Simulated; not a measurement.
Results of a calculation; reference values are marked as such.
Ionisation of Sg, [Rn] 5f14 6d4 7s2, to Sg+, [Rn] 5f14 6d3 7s2, under several functionals. Scalar-relativistic Kohn-Sham, spin-unpolarised, spherical densities, finite nucleus; a radial shooting solver on a logarithmic mesh with Libxc functionals.

\begin{tabular}{lrrrrrr}
functional & E(Sg) (hartree) & Exc (hartree) & IE (eV) & -e(HOMO) (eV) & <r> HOMO (bohr) & IE error (eV) \\ \hline
PW91 & -40457.2059 & -616.9361 & 7.693 & 3.741 & 2.363 & -0.107 \\
RPBE & -40455.4683 & -615.2587 & 7.558 & 3.626 & 2.368 & -0.242 \\
TASK exchange with Perdew-Wang LDA correlation & -40457.4460 & -609.3244 & 7.444 & 3.433 & 2.308 & -0.356 \\
OLYP & -40466.5118 & -626.7179 & 7.453 & 3.493 & 2.352 & -0.347 \\
exchange-only LDA & -40423.7057 & -583.6223 & 6.694 & 2.824 & 2.400 & -1.106 \\
exchange-only PBE & -40447.5288 & -607.2040 & 6.732 & 2.894 & 2.417 & -1.068 \\
MS2 meta-GGA & -40453.9668 & -611.4904 & 7.669 & 3.708 & 2.355 & -0.131 \\
HCTH/407 & -40473.1822 & -633.6669 & 7.798 & 3.830 & 2.345 & -0.002 \\
LDA (Slater exchange, Perdew-Wang correlation) & -40435.2931 & -595.3137 & 7.873 & 3.894 & 2.354 & +0.073 \\
B86b exchange with PBE correlation & -40456.6604 & -616.3962 & 7.644 & 3.698 & 2.364 & -0.156 \\
PBE & -40454.3962 & -614.1615 & 7.627 & 3.683 & 2.365 & -0.173 \\
revPBE & -40455.1646 & -614.9523 & 7.564 & 3.626 & 2.365 & -0.236 \\
\end{tabular}

NIST Atomic Spectra Database: 7.8 eV (semi-empirical). Closest: HCTH/407. The Delta-SCF values span 1.18 eV, the total energies 49.48 hartree. The highest occupied level is 6d. Spin polarisation and multiplet splitting are left out, so open shells lie too high by an amount that depends on their filling. Spin-orbit splitting is averaged out at the scalar-relativistic level.

Beside tabulated values, note that spin-unpolarised runs miss the spin-polarisation part of the exchange energy of open shells, and scalar-relativistic runs lack spin-orbit coupling.

Run times: 24 timed runs behind this took 0.16 to 0.19 s of wall time each (median 0.18 s), on one thread (processor not recorded).
